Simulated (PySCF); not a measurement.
## Telling isomers of C₇H₁₀NOP apart by NMR

Computational details: GFN2-xTB structure, shielding tensors at PBE0/pcSseg-1 (GIAO), in PySCF (one computed conformer, isolated molecule, non-relativistic, one averaged value for each set of equivalent atoms).

Shifts are taken against calculated references (same method and geometry level): 1H and 13C against TMS. Splittings of carbon signals by F and P are missing where no couplings were computed. Where no couplings were computed, multiplicities follow the n + 1 count of equivalent neighbours, and m marks all less simple cases (inequivalent or close neighbours, rings, F or P nearby). Shifts are as computed. Against solution values, carbons near 30 ppm lie about +3 ppm off and those near 130 ppm about +5 ppm. Of 1211 compounds with measured shifts, 218 miss one by over three times the rms of a fit or turn the order of signals round; such compounds aren't used in these exercises. OH and NH positions are gas-phase values without hydrogen bonding to other molecules.

(1) Tabulate the signals of `C=C[P@@](C)(=O)n1cccc1`, `C=Cc1oc(N(C)C)cp1`, `C#C[P@](=N)(C(C)=O)C1CC1` and their relative energies.

(2) What is the quickest way to tell C=C[P@@](C)(=O)n1cccc1 from C=Cc1oc(N(C)C)cp1?

(3) What is the quickest way to tell C=Cc1oc(N(C)C)cp1 from C#C[P@](=N)(C(C)=O)C1CC1?

(4) What is the quickest way to tell C=C[P@@](C)(=O)n1cccc1 from C#C[P@](=N)(C(C)=O)C1CC1?

## Answers

(1) 
```json
{"SMILES": "C=C[P@@](C)(=O)n1cccc1", "carbon types": "5×CH 1×CH2 1×CH3", "δC": "142.2, 140.4, 122.7, 117.8, 22.2", "δH": "6.91 (m, 2H), 6.87 (m, 1H), 6.59 (m, 2H), 6.52 (m, 1H), 6.48 (m, 1H), 1.63 (m, 3H)", "E rel. (kcal/mol)": "0.0"}
{"SMILES": "C=Cc1oc(N(C)C)cp1", "carbon types": "2×C 2×CH 1×CH2 2×CH3", "δC": "192.7, 168.5, 137.0, 110.3, 98.9, 39.8", "δH": "6.87 (m, 1H), 5.74 (m, 1H), 5.53 (m, 1H), 5.09 (m, 1H), 3.03 (s, 6H)", "E rel. (kcal/mol)": "30.2"}
{"SMILES": "C#C[P@](=N)(C(C)=O)C1CC1", "carbon types": "2×C 2×CH 2×CH2 1×CH3", "δC": "218.9, 100.7, 84.0, 29.8, 10.3, 5.2, 3.8", "δH": "2.56 (m, 3H), 2.40 (m, 1H), 1.65 (m, 1H), 1.48 (m, 1H), 0.86 (m, 1H), 0.83 (m, 1H), 0.78 (m, 1H), 0.69 (br s, 1H)", "E rel. (kcal/mol)": "84.2"}
```

Energies are electronic energies at PBE0/pcSseg-1 on these geometries, without zero-point or thermal terms, each for the one conformer computed, which needn't be the lowest.

(2) Count the carbon signals: 5 against 6. The first has a terminal =CH2 carbon at 142.2 ppm, the second a substituted aromatic carbon next to the ring oxygen (C) at 192.7 ppm.

(3) Count the carbon signals: 6 against 7. The first has a terminal =CH2 carbon at 110.3 ppm, the second an alkyne carbon (C) at 84.0 ppm. Their most deshielded carbons lie at 192.7 and 218.9 ppm. In the proton spectra the most deshielded non-exchanging signals are 6.87 (m, 1H) and 2.56 (m, 3H).

(4) Count the carbon signals: 5 against 7. The first has a terminal =CH2 carbon at 142.2 ppm, the second a carbonyl carbon (C) at 218.9 ppm. In the proton spectra the most deshielded non-exchanging signals are 6.91 (m, 2H) and 2.56 (m, 3H).

Cost: 3 timed runs behind this (PBE0/pcSseg-1 NMR shielding; inputs of 20 atoms) took 40 to 58 s of wall time each, on one thread of Arm Neoverse V2 (where recorded). Some hosts were shared, so the times are rough.
